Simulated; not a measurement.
Species: Sr. Configuration: [Kr] 5s2.

All-electron calculation, non-relativistic Kohn-Sham, revTPSS, spin-polarised, spherical densities, point nucleus; meta-GGA in the generalised Kohn-Sham scheme; relativity is left out, which matters for an element this heavy. Program: a radial shooting solver on a logarithmic mesh with Libxc functionals.

Energy parts (hartree):
part                       energy
total                 -3132.55634
kinetic                3130.86493
electron-nucleus      -7468.94992
Hartree                1308.42164
exchange-correlation   -102.89300

Orbitals (lengths in bohr, moments of r in powers of bohr; <r^-3> diverges for s and p1/2; r(90%) holds 90 % of the orbital's charge):
orbital  occ.  eigenvalue (hartree)      <r>  r(90%)  <r^-3>
1s          2             -574.5738  0.04016  0.0715       -
2s          2             -76.73573   0.1769   0.273       -
2p          6             -69.80483   0.1523   0.248    1655
3s          2             -11.89022   0.5029   0.745       -
3p          6              -9.35621   0.5033   0.763   252.8
3d         10              -4.81365   0.4970   0.804   35.10
4s          2              -1.48132    1.387    2.03       -
4p          6              -0.85842    1.571    2.35   28.10
5s          2              -0.12950    4.468    6.56       -

The highest occupied level is 5s at -3.524 eV. Summed over all electrons, <r^2> = 72.26 bohr^2, which gives a Langevin (diamagnetic) susceptibility term of -57.2 x 10^-6 cm^3/mol. The density falls to 0.001 e/bohr^3 at r = 5.37 bohr. For comparison, the ionisation energy in NIST's Atomic Spectra Database is 5.695 eV (measured). In exact Kohn-Sham theory the highest level is minus the ionisation energy, but local and semilocal functionals leave it too shallow, through self-interaction and a potential that decays too fast; potentials with the right tail come closer. The electron density at the nucleus is 3.808e+04 e/bohr^3. Virial ratio -V/T = 2.00054.

Cost: the run behind this needed 0.15 s (wall time) on one thread (processor not recorded).
